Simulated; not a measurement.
All-electron atom: neutral copernicium in [Rn] 5f14 6d9.5 7s2 7p0.5 (fractional occupations, a model configuration).

Method: scalar-relativistic Kohn-Sham, SOGGA, spin-polarised, spherical densities, finite nucleus; open shells are filled with parallel spins first (spin-orbit coupling, left out, can overturn this in heavy ions); Fermi nuclear charge, rms radius 6.07 fm (estimated from 0.836 A^(1/3) + 0.57 fm); computed with a radial shooting solver on a logarithmic mesh with Libxc functionals.

Energy parts (eV):
part                       energy
total                 -1276149.44
kinetic                1688351.51
electron-nucleus      -3400919.47
Hartree                 454688.83
exchange-correlation    -18270.30

Orbitals (lengths in bohr, moments of r in powers of bohr; r(max) is where P^2 peaks):
orbital  occ.  eigenvalue (eV)    r(max)      <r^4>       <r>   <1/r>
1s up       1        -192088.9  0.005273  6.229e-08  0.009812   187.0
1s down     1        -192088.9  0.005273  6.229e-08  0.009812   187.0
2s up       1        -39099.00   0.03431  7.579e-06   0.04120   44.16
2s down     1        -39098.98   0.03431  7.579e-06   0.04120   44.16
2p up       3        -29386.36   0.03185  9.216e-06   0.04156   31.37
2p down     3        -29386.35   0.03185  9.216e-06   0.04156   31.37
3s up       1        -10473.12   0.09937  0.0002702    0.1076   15.73
3s down     1        -10473.11   0.09937  0.0002702    0.1076   15.73
3p up       3        -7882.080    0.1080  0.0004017    0.1173   12.28
3p down     3        -7882.071    0.1080  0.0004017    0.1173   12.28
3d up       5        -6306.442   0.08951  0.0003246    0.1083   11.04
3d down     5        -6306.428   0.08951  0.0003246    0.1083   11.04
4s up       1        -2985.804    0.2203   0.005043    0.2295   6.874
4s down     1        -2985.787    0.2203   0.005043    0.2295   6.874
4p up       3        -2147.448    0.2468   0.008215    0.2578   5.580
4p down     3        -2147.433    0.2468   0.008215    0.2578   5.580
4d up       5        -1548.145    0.2496    0.01001    0.2663   4.989
4d down     5        -1548.128    0.2496    0.01001    0.2663   4.989
4f up       7        -991.5166    0.2102   0.009100    0.2528   4.628
4f down     7        -991.4996    0.2102   0.009100    0.2528   4.629
5s up       1        -771.0259    0.4390    0.07295    0.4530   3.257
5s down     1        -770.9891    0.4390    0.07295    0.4530   3.257
5p up       3        -491.9632    0.5033     0.1339    0.5246   2.659
5p down     3        -491.9299    0.5033     0.1339    0.5246   2.659
5d up       5        -273.9902    0.5538     0.2304    0.5921   2.269
5d down     5        -273.9557    0.5538     0.2303    0.5921   2.269
6s up       1        -138.0235    0.8714      1.284    0.9270   1.477
6s down     1        -137.8935    0.8712      1.281    0.9267   1.478
5f up       7         -74.8108    0.6127     0.5745    0.7095   1.828
5f down     7         -74.7498    0.6127     0.5730    0.7092   1.829
6p up       3         -63.4758     1.060      3.366     1.165   1.130
6p down     3         -63.2488     1.060      3.356     1.164   1.131
7s up       1         -10.8081     2.049      67.64     2.404  0.5300
7s down     1         -10.4362     2.046      66.96     2.399  0.5312
6d up       5         -10.0874     1.386      21.54     1.721  0.7553
6d down   4.5          -9.7658     1.385      21.28     1.717  0.7568
7p up     0.5          -1.6278     3.260       1135     4.457  0.2872

The highest occupied level is 7p up at -1.628 eV. The electron density at the nucleus is 4.047e+07 e/bohr^3 (large components only).

The run behind this took 0.43 s on one thread (processor not recorded).
